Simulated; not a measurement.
Relaxation of a periodic cell of 20 atoms, B$_{9}$H$_{2}$N$_{9}$ (surface hBN monolayer, adsorbate H2), to a largest force component of 0.03 eV/Å in at most 60 steps.

The calculation used DFT r2SCAN-D3(BJ), scalar-relativistic, plane waves, PAW. Settings: cutoff 500 eV, k mesh 2x2x1, gaussian smearing 0.05 eV, no spin polarisation.

```xyz
20
Lattice="7.5300 0.0000 0.0000 -3.7650 6.5212 0.0000 0.0000 0.0000 11.0000" Properties=species:S:1:pos:R:3:forces:R:3
B 0.000 0.000 1.000 0.61 0.02 -0.10
N 1.255 0.725 1.000 -0.77 0.97 -0.64
B -1.255 2.174 1.000 2.87 1.66 -1.26
N 0.000 2.898 1.000 0.12 0.07 0.20
B -2.510 4.347 1.000 0.32 0.52 -0.10
N -1.255 5.072 1.000 0.46 -1.15 -0.64
B 2.510 0.000 1.000 -3.09 -1.78 -0.08
N 3.765 0.725 1.000 3.28 1.89 -3.07
B 1.255 2.174 1.000 -0.40 -0.60 -0.12
N 2.510 2.898 1.000 0.42 -0.12 0.08
B 0.000 4.347 1.000 -0.72 -0.05 -0.12
N 1.255 5.072 1.000 0.10 0.42 0.08
B 5.020 0.000 1.000 0.40 -1.27 -0.86
N 6.275 0.725 1.000 0.38 -1.55 -1.63
B 3.765 2.174 1.000 -0.90 0.98 -0.86
N 5.020 2.898 1.000 -1.15 1.11 -1.63
B 2.510 4.347 1.000 0.43 0.25 0.09
N 3.765 5.072 1.000 -0.59 -0.34 0.41
H 3.138 0.362 1.920 -0.68 -0.39 5.25
H 5.438 1.691 1.680 -1.11 -0.64 4.99
```

Question: Where does it end, and by what steps?

Answer: It converged. Limits of this set-up: slab without dipole correction, a typed lattice constant that wasn't relaxed here. After 14 steps the energy has fallen by 7.686 eV; H20 moved furthest, 1.29 Å. Parted: B7–H19 (1.17 → 2.04 Å).

| step | energy less start (eV) | largest force component (eV/Å) | accepted |
| --- | --- | --- | --- |
| 0 | 0.0000 | 5.252 | yes |
| 1 | -1.8782 | 3.717 | yes |
| 2 | -3.1843 | 2.530 | yes |
| 3 | -4.0613 | 1.635 | yes |
| 4 | -4.7371 | 1.449 | yes |
| 5 | -5.4590 | 2.824 | yes |
| 6 | -6.7272 | 3.717 | yes |
| 7 | -7.1144 | 5.651 | yes |
| 8 | -7.2841 | 3.054 | yes |
| 9 | -7.5697 | 1.240 | yes |
| 10 | -7.6551 | 0.609 | yes |
| 11 | -7.6765 | 0.239 | yes |
| 12 | -7.6852 | 0.117 | yes |
| 13 | -7.6860 | 0.037 | yes |
| 14 | -7.6861 | 0.013 | yes |

```xyz
20
Lattice="7.5300 0.0000 0.0000 -3.7650 6.5212 0.0000 0.0000 0.0000 11.0000" Properties=species:S:1:pos:R:3
B -0.090 -0.045 0.845
N 1.179 0.679 0.925
B -1.330 2.131 1.424
N -0.057 2.866 0.966
B -2.594 4.292 0.845
N -1.332 5.029 0.925
B 2.379 -0.075 0.993
N 3.697 0.685 1.248
B 1.164 2.147 0.885
N 2.434 2.855 0.771
B -0.068 4.282 0.885
N 1.180 5.028 0.771
B 5.017 -0.073 0.915
N 6.201 0.662 0.929
B 3.701 2.208 0.915
N 4.929 2.866 0.929
B 2.438 4.306 0.741
N 3.690 5.029 0.748
H 3.758 0.721 2.276
H 6.162 2.109 2.662
```

Whether the end is a true minimum wasn't checked by a vibrational analysis.

Run time: 2.6 min on 2 threads of INTEL(R) XEON(R) PLATINUM 8581C CPU @ 2.30GHz (Emerald Rapids), on a shared host, peak memory 2.2 GiB.
